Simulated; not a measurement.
Reactions of C2H6AlF, SMILES `C[CH](F)[AlH2]`.

Program: an electronic-structure code. Geometries: PBE0-D4/def2-TZVP. ΔE: electronic, gas phase. CCSD(T)/CBS is the MP2 limit (def2-TZVPP, def2-QZVPP) plus CCSD(T) − MP2 in def2-TZVPP, frozen cores. This one scheme is used for every species, atoms too. Functionals use def2-TZVPP. No spin–orbit coupling; open shells (•) take unrestricted orbitals. Spin–orbit coupling would lower the free atoms: a little for Al, C, F. One conformer a species, not always the lowest. Close contacts that the SMILES don't draw, and that count in the energies: H···Al 1.95 Å in `CB[NH][AlH2]`.

```tsv
reaction	CCSD(T)/CBS(def2) (eV)
`C[CH](F)[AlH2]` + `CBN` → `CB[NH][AlH2]` + `CCF`	-1.18
`C[CH](F)[AlH2]` + `CCCF` → `CC[CH](F)[AlH2]` + `CCF`	?
`C[CH](F)[AlH2]` + `CC(C)F` → `CCC(C)F` + `F[CH2][AlH2]`	0.06
`C[CH](F)[AlH2]` + `C#C[SiH2]B(C)F` → `CB(F)[SiH2][AlH2]` + `C#CC(C)F`	0.14
`C[CH](F)[AlH2]` → Al• + 2 C• + F• + 6 H•	35.27
`C[CH](F)[AlH2]` → `F[CH2][AlH2]` + `[CH2]` (triplet)	?
`C[CH](F)[AlH2]` → `[CH3][Al]([CH3])[F]`	?
`C[CH](F)[AlH2]` + H₂ → `F[CH2][AlH2]` + CH₄	-0.63
`C[CH](F)[AlH2]` + CH₃OH → `C[CH]([AlH2])CO` + H–F	-0.71
`C[CH](F)[AlH2]` → `[CH3][AlH2]` + `[CH]F`	3.52
```

Question: Fill in the missing values. (Estimate.)

Answer: The calculation gave: `C[CH](F)[AlH2]` + `CCCF` → `CC[CH](F)[AlH2]` + `CCF`: -0.02 eV; `C[CH](F)[AlH2]` → `F[CH2][AlH2]` + `[CH2]` (triplet): +4.58 eV; `C[CH](F)[AlH2]` → `[CH3][Al]([CH3])[F]`: -3.74 eV.

Largest T1 diagnostic: 0.018, for Al•.

Wall-clock times of runs on species here (2 to 14 atoms): PBE0-D4/def2-TZVPP single point (21 runs), 0.05 to 3.9 s each; PBE0-D4/def2-TZVP relaxation (21 runs), 0.15 s to 2 min each; MP2/def2-QZVPP single point (14 runs), 8 to 34 s each; PBE0-D4/def2-TZVP vibrational analysis (17 runs), 0.15 s to 3.2 min each. They ran on 2 to 4 threads of various AMD EPYC, Arm Neoverse and Intel Xeon processors (where recorded). Some hosts were shared, so the times are rough. The program was a development build.
